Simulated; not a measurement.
Am76+, configuration [Ar] 3d1 (the NIST ground configuration).

All-electron calculation, scalar-relativistic Kohn-Sham, BLYP, spin-polarised, spherical densities, finite nucleus; open shells are filled with parallel spins first (spin-orbit coupling, left out, can overturn this in heavy ions); Fermi nuclear charge, rms radius 5.9048 fm. Program: a radial shooting solver on a logarithmic mesh with Libxc functionals.

Energy parts (eV):
total: -634273.42
kinetic: 786872.15
electron-nucleus: -1473732.29
Hartree: 59572.59
exchange-correlation: -6985.87

Orbitals (lengths in bohr, moments of r in powers of bohr; <r^-3> diverges for s and p1/2; r(max) is where P^2 peaks; r(90%) holds 90 % of the orbital's charge):
| orbital | occ. | eigenvalue (eV) | r(max) | r(90%) | <r^-3> | <r^4> |
|---|---|---|---|---|---|---|
| 1s up | 1 | -132011.3 | 0.007663 | 0.0242 | - | 1.648e-07 |
| 1s down | 1 | -132011.2 | 0.007663 | 0.0242 | - | 1.648e-07 |
| 2s up | 1 | -30183.07 | 0.04582 | 0.0848 | - | 0.00002147 |
| 2s down | 1 | -30175.69 | 0.04581 | 0.0847 | - | 0.00002145 |
| 2p up | 3 | -25967.97 | 0.03944 | 0.0831 | 55340 | 0.00001987 |
| 2p down | 3 | -25961.55 | 0.03944 | 0.0831 | 55370 | 0.00001985 |
| 3s up | 1 | -11762.00 | 0.1262 | 0.196 | - | 0.0006216 |
| 3s down | 1 | -11752.18 | 0.1262 | 0.196 | - | 0.0006224 |
| 3p up | 3 | -10560.08 | 0.1282 | 0.203 | 15620 | 0.0007062 |
| 3p down | 3 | -10550.58 | 0.1283 | 0.203 | 15590 | 0.0007073 |
| 3d up | 1 | -9735.738 | 0.1031 | 0.186 | 1733 | 0.0004886 |
| 3d down | 0 | -9723.697 | 0.1032 | 0.186 | 1732 | 0.0004899 |

The highest occupied level is 3d up at -9735.7 eV. For comparison, the ionisation energy in NIST's Atomic Spectra Database is 9960 eV (theoretical). In exact Kohn-Sham theory the highest level is minus the ionisation energy; the functional's error, spin-orbit coupling or QED terms that a run lacks, the filling of open shells and the uncertainty of a tabulated value can all part the two. Summed over all electrons, <r^2> = 0.2138 bohr^2, which gives a Langevin (diamagnetic) susceptibility term of -0.169 x 10^-6 cm^3/mol. The electron density at the nucleus is 8.71e+06 e/bohr^3 (large components only). The spin density at the nucleus is -91.9 e/bohr^3 (1s -13.9, 2s -278.6, 3s 200.6).

Run time: the calculation behind this took 0.17 s on one thread (processor not recorded).
